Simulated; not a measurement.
Values are calculated unless marked as measured or tabulated.
Dispersion coefficients C6 (hartree bohr^6) between ground-configuration atoms and ions, from the Casimir-Polder integral (3/pi) of alpha_A(iw) alpha_B(iw). Code: a radial shooting solver on a logarithmic mesh with Libxc functionals. Model: scalar-relativistic Kohn-Sham, PBE, spin-polarised, spherical densities, finite nucleus; open shells are filled with parallel spins first (spin-orbit coupling, left out, can overturn this in heavy ions); Fermi nuclear charge, rms radius of each element as measured or else 0.836 A^(1/3) + 0.57 fm. Response by self-consistent Sternheimer equations with the Hartree and adiabatic LDA kernel, the relativistic mass of each level held fixed and spin-orbit coupling left out. For heavy and open-shell atoms this level of theory can miss by tens of per cent.

\begin{tabular}{lrrrrrr}
C6 & H & No & As3+ & As+ & Hs & Ru3+ \\ \hline
H & 8.668 &  &  &  &  &  \\
No & 106.8 & 1471 &  &  &  &  \\
As3+ & 12.83 & 150.4 & 20.73 &  &  &  \\
As+ & 29.23 & 349.4 & 45.29 & 101.0 &  &  \\
Hs & 71.07 & 880.2 & 108.2 & 242.9 & 590.7 &  \\
Ru3+ & 12.11 & 136.8 & 21.25 & 44.69 & 105.5 & 23.54 \\
\end{tabular}

Static polarisabilities (bohr^3): H (1s1) 5.620, No ([Rn] 5f14 7s2) 109.2, As3+ ([Ar] 3d10 4s2) 6.623, As+ ([Ar] 3d10 4s2 4p2) 16.65, Hs ([Rn] 5f14 6d6 7s2) 47.14, Ru3+ ([Kr] 4d5) 5.132. The combination rule 2 Ca Cb / ((alpha_b/alpha_a) Ca + (alpha_a/alpha_b) Cb) gives 106.2 for Hs-As3+, against 108.2 from the integral.

Time and hardware: 6 timed runs behind this took 1.4 to 5.4 s of wall time each (median 3.2 s), on one thread (processor not recorded).
